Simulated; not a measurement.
All-electron atom: Ir+ in [Xe] 4f14 5d7 6s1. Calculated with a radial shooting solver on a logarithmic mesh with Libxc functionals: Dirac Kohn-Sham, LDA (Slater exchange, Perdew-Wang correlation), spin-unpolarised, spherical densities, finite nucleus; open shells are shared between the two j in proportion to 2j + 1; Fermi nuclear charge, rms radius 5.4032 fm.

X-ray form factor f0, the Fourier transform of the density (f0(0) = 76):

sin(theta)/lambda (1/angstrom),f0 (electrons)
0.05,75.062
0.1,72.535
0.15,69.057
0.2,65.225
0.25,61.408
0.3,57.773
0.4,51.241
0.5,45.682
0.6,40.945
0.8,33.270
1,27.325
1.25,21.901
1.5,18.347
2,14.416

The calculation behind this took 0.18 s of wall time on one thread (processor not recorded).
